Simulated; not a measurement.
Reactions of `CC1COC1`.

Calculated with an electronic-structure code (gas phase, PBE0-D4/def2-TZVP geometries, no zero-point term in ΔE). CCSD(T)/CBS is the MP2 limit (def2-TZVPP, def2-QZVPP) plus CCSD(T) − MP2 in def2-TZVPP, frozen cores. This one scheme is used for every species. DFT in def2-TZVPP. For Ge, Se outer-core shells are correlated without core-valence functions, which leaves a few kJ/mol of doubt a bond. Scalar relativity is left out up to krypton. Each species was taken in one conformer, which may not be the lowest.

```tsv
reaction	HF/CBS(def2) (kcal/mol)	B2PLYP (kcal/mol)
`CC1COC1` + H₂S → `SC1COC1` + CH₄	2.8	1.1
`CC1COC1` → `OCC1CC1`	-3.1	-4.2
`CC1COC1` → `C=COCC`	-9.2	-8.8
`CC1COC1` + `[OH][GeH]([F])[F]` → `[CH3][Ge]([OH])([F])[F]` + `C1COC1`	-10.3	-11.0
`CC1COC1` → `C=CCCO`	-9.4	-9.1
`CC1COC1` → `C=C(C)CO`	-12.8	-12.7
`CC1COC1` → `CCCC=O`	-25.3	-24.2
`CC1COC1` + H₂ → `C1COC1` + CH₄	-19.1	-16.0
`CC1COC1` + `OC(O)[SeH]` → `C[Se]C(O)O` + `C1COC1`	-1.0	-1.3
`CC1COC1` → `CC1(C)CO1`	-3.4	-5.7
```

(1) Give the CCSD(T)/CBS values in the same order. (Best estimate.)

Largest T1 diagnostic: 0.012, for `CCCC=O`.

Answers

(1) Computed: 1.4, -4.3, -6.7, -11.2, -9.4, -12.3, -22.2, -14.0, -1.1, -5.2 kcal/mol.

Wall-clock times of runs on species here: CCSD(T)/def2-TZVPP single point (16 runs), 0.1 s to 6 min each. They ran on 2 to 4 threads of various AMD EPYC, Arm Neoverse and Intel Xeon processors (where recorded), plus one NVIDIA H100 GPU for one of the runs. Some shared hosts and GPUs; development build.
